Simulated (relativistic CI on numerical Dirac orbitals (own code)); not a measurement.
**Level scheme of Ac87+**

Computed by Dirac-Coulomb-Breit CI, orbitals from a KLI potential per configuration, QED by a radiative potential, unscaled Slater integrals (own radial code, finite nucleus).

CI space: 1s2, 1s 2s, 1s 2p, 1s 3s, 1s 3p, 1s 3d, 1s 4s, 1s 4p, 1s 4d, 1s 4f, 1s 5s, 1s 5p, 1s 5d, 1s 5f, 1s 5g, 1s 6s, 1s 6p, 1s 6d, 2s2. Levels of other configurations are missing.

| No. | Configuration | Term | J | E (Ry) | % | Next component (%) | jj configuration (%) |
| --- | --- | --- | --- | --- | --- | --- | --- |
| 1 | 1s2 | 1S | 0 | 0.00 | 100 |  | closed (100) |
| 2 | 1s 2s | 3S | 1 | 6540.00 | 100 |  | 1s 2s (100) |
| 3 | 1s 2p | 3P° | 1 | 6550.53 | 67 | 33 1P° | 1s 2p1/2 (100) |
| 4 | 1s 2s | 1S | 0 | 6557.27 | 100 |  | 1s 2s (100) |
| 5 | 1s 2p | 3P° | 0 | 6557.49 | 100 |  | 1s 2p1/2 (100) |
| 6 | 1s 2p | 3P° | 2 | 6824.19 | 100 |  | 1s 2p3/2 (100) |
| 7 | 1s 2p | 1P° | 1 | 6828.74 | 67 | 33 3P° | 1s 2p3/2 (100) |
| 8 | 1s 3s | 3S | 1 | 7838.50 | 100 |  | 1s 3s (100) |
| 9 | 1s 3p | 3P° | 1 | 7841.19 | 67 | 33 1P° | 1s 3p1/2 (100) |
| 10 | 1s 3p | 3P° | 0 | 7842.97 | 100 |  | 1s 3p1/2 (100) |
| 11 | 1s 3s | 1S | 0 | 7843.07 | 100 |  | 1s 3s (100) |
| 12 | 1s 3p | 3P° | 2 | 7922.80 | 100 |  | 1s 3p3/2 (100) |
| 13 | 1s 3d | 3D | 2 | 7923.45 | 60 | 40 1D | 1s 3d3/2 (100) |
| 14 | 1s 3d | 3D | 1 | 7924.00 | 100 |  | 1s 3d3/2 (100) |
| 15 | 1s 3p | 1P° | 1 | 7924.22 | 67 | 33 3P° | 1s 3p3/2 (100) |
| 16 | 1s 3d | 3D | 3 | 7944.79 | 100 |  | 1s 3d5/2 (100) |
| 17 | 1s 3d | 1D | 2 | 7945.14 | 60 | 40 3D | 1s 3d5/2 (100) |
| 18 | 1s 4s | 3S | 1 | 8279.47 | 100 |  | 1s 4s (100) |
| 19 | 1s 4p | 3P° | 1 | 8280.53 | 67 | 33 1P° | 1s 4p1/2 (100) |
| 20 | 1s 4p | 3P° | 0 | 8281.23 | 100 |  | 1s 4p1/2 (100) |
| 21 | 1s 4s | 1S | 0 | 8281.30 | 100 |  | 1s 4s (100) |
| 22 | 1s 4p | 3P° | 2 | 8314.57 | 100 |  | 1s 4p3/2 (100) |
| 23 | 1s 4d | 3D | 2 | 8314.85 | 60 | 40 1D | 1s 4d3/2 (100) |
| 24 | 1s 4d | 3D | 1 | 8315.08 | 100 |  | 1s 4d3/2 (100) |
| 25 | 1s 4p | 1P° | 1 | 8315.17 | 67 | 33 3P° | 1s 4p3/2 (100) |
| 26 | 1s 4d | 3D | 3 | 8323.93 | 100 |  | 1s 4d5/2 (100) |
| 27 | 1s 4f | 3F° | 3 | 8323.93 | 57 | 43 1F° | 1s 4f5/2 (100) |
| 28 | 1s 4f | 3F° | 2 | 8324.03 | 100 |  | 1s 4f5/2 (100) |
| 29 | 1s 4d | 1D | 2 | 8324.08 | 60 | 40 3D | 1s 4d5/2 (100) |
| 30 | 1s 4f | 3F° | 4 | 8328.25 | 100 |  | 1s 4f7/2 (100) |
| 31 | 1s 4f | 1F° | 3 | 8328.33 | 57 | 43 3F° | 1s 4f7/2 (100) |
| 32 | 1s 5s | 3S | 1 | 8478.30 | 100 |  | 1s 5s (100) |
| 33 | 1s 5p | 3P° | 1 | 8478.82 | 67 | 33 1P° | 1s 5p1/2 (100) |
| 34 | 1s 5p | 3P° | 0 | 8479.17 | 100 |  | 1s 5p1/2 (100) |
| 35 | 1s 5s | 1S | 0 | 8479.21 | 100 |  | 1s 5s (100) |
| 36 | 1s 5p | 3P° | 2 | 8496.05 | 100 |  | 1s 5p3/2 (100) |
| 37 | 1s 5d | 3D | 2 | 8496.20 | 60 | 40 1D | 1s 5d3/2 (100) |
| 38 | 1s 5d | 3D | 1 | 8496.32 | 100 |  | 1s 5d3/2 (100) |
| 39 | 1s 5p | 1P° | 1 | 8496.36 | 67 | 33 3P° | 1s 5p3/2 (100) |
| 40 | 1s 5d | 3D | 3 | 8500.85 | 100 |  | 1s 5d5/2 (100) |
| 41 | 1s 5f | 3F° | 3 | 8500.85 | 57 | 43 1F° | 1s 5f5/2 (100) |
| 42 | 1s 5f | 3F° | 2 | 8500.90 | 100 |  | 1s 5f5/2 (100) |
| 43 | 1s 5d | 1D | 2 | 8500.93 | 60 | 40 3D | 1s 5d5/2 (100) |
| 44 | 1s 5g | 3G | 4 | 8503.07 | 55 | 45 1G | 1s 5g7/2 (100) |
| 45 | 1s 5f | 3F° | 4 | 8503.08 | 100 |  | 1s 5f7/2 (100) |
| 46 | 1s 5g | 3G | 3 | 8503.10 | 100 |  | 1s 5g7/2 (100) |
| 47 | 1s 5f | 1F° | 3 | 8503.11 | 57 | 43 3F° | 1s 5f7/2 (100) |
| 48 | 1s 5g | 3G | 5 | 8504.38 | 100 |  | 1s 5g9/2 (100) |
| 49 | 1s 5g | 1G | 4 | 8504.40 | 55 | 45 3G | 1s 5g9/2 (100) |
| 50 | 1s 6s | 3S | 1 | 8584.21 | 100 |  | 1s 6s (100) |
| 51 | 1s 6p | 3P° | 1 | 8584.51 | 67 | 33 1P° | 1s 6p1/2 (100) |
| 52 | 1s 6p | 3P° | 0 | 8584.70 | 100 |  | 1s 6p1/2 (100) |
| 53 | 1s 6s | 1S | 0 | 8584.73 | 100 |  | 1s 6s (100) |
| 54 | 1s 6p | 3P° | 2 | 8594.38 | 100 |  | 1s 6p3/2 (100) |
| 55 | 1s 6d | 3D | 2 | 8594.47 | 60 | 40 1D | 1s 6d3/2 (100) |
| 56 | 1s 6d | 3D | 1 | 8594.54 | 100 |  | 1s 6d3/2 (100) |
| 57 | 1s 6p | 1P° | 1 | 8594.56 | 67 | 33 3P° | 1s 6p3/2 (100) |
| 58 | 1s 6d | 3D | 3 | 8597.15 | 100 |  | 1s 6d5/2 (100) |
| 59 | 1s 6d | 1D | 2 | 8597.20 | 60 | 40 3D | 1s 6d5/2 (100) |

Energies count from the lowest computed level; ° marks odd parity. Filled j subshells are mostly left out of the jj labels.

The mean weight of the leading LS term, summed over parents, in these 59 levels is 85 %, and that of the leading jj configuration (from the same eigenvectors) 100 %, so jj coupling describes them better and the LS labels are nominal.

At this charge energies of transitions that change n are usually good to better than 1 %, and those within a shell (Δn = 0) to a few per cent.

LS names give the leading component of a level, which can be under half, so a name can repeat, a term be missing and a line seem to break the LS rules.

Timing: a run of the calculation behind this needed 2.5 s (wall time) on one thread (processor not recorded).
